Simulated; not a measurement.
## Abstraction of H: C2H4Ge + OH → GeH3(CC) + H2O

Species: C2H4Ge `C#[C][GeH3]`, singlet; OH, doublet; GeH3(CC), doublet; H2O (water) `O`, singlet. A radical takes H: the energy is the difference in strength between the C–H bond broken and the O–H bond made.

Shapes, held fixed at every level: PBE0-D4/def2-TZVP. Programs: an electronic-structure code. The zero-point and thermal change to 298 K, harmonic and unscaled (PBE0-D4/def2-TZVP), is +4.9 kJ/mol.

(1) Estimate ΔH(298 K) of this reaction.

Results:

(1) B2PLYP/def2-TZVPP gives ΔH(298 K) = +70.3 kJ/mol; the levels span +33.2 to +88.2. The median of the levels is +70.3. No measured value is set beside it here. Spin contamination: GeH3(CC) (⟨S²⟩ up to 1.14). Open shells run unrestricted. Relativity is left out for Ge. Outer-core shells of Ge are correlated, in sets that cover them unevenly. Core time is wall time times threads, on shared x86 and Arm servers, and rough.

```
              level                    kind  ΔH(298 K) (kJ/mol) core time (sum over the molecules)
        HF/def2-SVP            Hartree–Fock               +88.2                                  –
   SPW92/def2-TZVPP                     LDA               +33.2                              6.7 s
  PBE-D4/def2-TZVPP                     GGA               +54.6                               16 s
B3LYP-D4/def2-TZVPP           global hybrid               +73.3                               23 s
 PBE0-D4/def2-TZVPP           global hybrid               +67.7                               17 s
 wB97M-V/def2-TZVPP  range-separated hybrid               +74.9                               83 s
  B2PLYP/def2-TZVPP           double hybrid               +70.3                               24 s
```

Cost: 32 timed runs behind this (inputs of 2 to 7 atoms) took 0.15 to 76 s of wall time each (median 1.3 s), on 2 threads of AMD EPYC 7R13 (where recorded). For example: PBE0-D4/def2-TZVPP single point (4 runs), 0.2 to 6 s each; PBE-D4/def2-TZVPP single point (4 runs), 0.25 to 5.5 s each; wB97M-V/def2-TZVPP single point (4 runs), 0.55 to 34 s each; PBE0-D4/def2-TZVP vibrational analysis (4 runs), 0.8 to 76 s each. The times give a sense of scale, and aren't a controlled comparison. Some hosts were shared, so the times are rough. The program was a development build.
